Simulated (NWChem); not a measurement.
Isomers of C$_{4}$H$_{4}$F$_{2}$O, each optimised at PBE0/def2-SVP with NWChem, gas phase unless a solvent is named. Flexible species stand in one conformer each, which need not be the lowest.  Relative energies count from the lowest isomer at each level and are electronic, without zero-point energy, on those geometries.

A: C[C@@]1(F)C=C(F)O1
B: F[C@H]1CC(=O)[C@H]1F
C: C1(F)CCOC=1F
D: FC(F)[C@@H]1C=CO1

```tsv
quantity	A	B	C	D
relative energy, TPSSh/def2-SVP (kcal/mol)	5.4	0.0	0.7	13.3
dipole (D), PBE0/def2-SVP	2.18	3.88	2.73	2.23
orbital gap (eV), PBE0/def2-SVP	7.57	6.36	7.36	7.23
highest harmonic frequency (cm⁻¹), PBE0/def2-SVP	3345	3181	3172	3326
SMD solvation free energy in water, PBE0/def2-SVP (kcal/mol)	-0.5	-5.7	-0.4	-2.6
```
